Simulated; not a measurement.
Species: Th2+. Configuration: [Rn] 5f1 6d1 (the NIST ground configuration). Calculated with a radial shooting solver on a logarithmic mesh with Libxc functionals: non-relativistic Kohn-Sham, TPSS, spin-unpolarised, spherical densities, point nucleus; meta-GGA in the generalised Kohn-Sham scheme; relativity is left out, which matters for an element this heavy.

Local quantities along the radius. ELF = 1/(1 + alpha^2) is the electron localisation function; alpha = (tau - tau_W)/tau_unif compares the Pauli kinetic energy density with that of the uniform gas.

r (bohr)	ELF	alpha
0.001064	0.999	0.02584
0.001477	0.999	0.02856
0.002034	0.999	0.03269
0.002823	0.998	0.03963
0.003888	0.997	0.05139
0.005398	0.995	0.07427
0.007433	0.985	0.1215
0.01032	0.946	0.2381
0.01421	0.778	0.5342
0.01973	0.428	1.155
0.02717	0.352	1.358
0.03771	0.600	0.8169
0.05193	0.703	0.6501
0.07209	0.470	1.061
0.09928	0.436	1.137
0.1378	0.677	0.6905
0.1898	0.426	1.161
0.2635	0.469	1.065
0.3628	0.726	0.6148
0.5037	0.338	1.400
0.6937	0.534	0.9335
0.9629	0.634	0.7595
1.326	0.269	1.649
1.841	0.677	0.6913
2.535	0.618	0.7855
3.519	0.097	3.047
4.846	0.005	14.08
6.728	0.000	72.78

On this mesh the ELF has minima near r = 0.023, 0.085, 0.22, 0.59, 1.3 bohr, which separate the shells, and maxima near 0.052 (0.70), 0.14 (0.68), 0.36 (0.73), 0.81 (0.71), 2.2 (0.73).

The calculation behind this took 0.14 s of wall time on one thread of Arm Neoverse V2. The host was shared with other jobs.
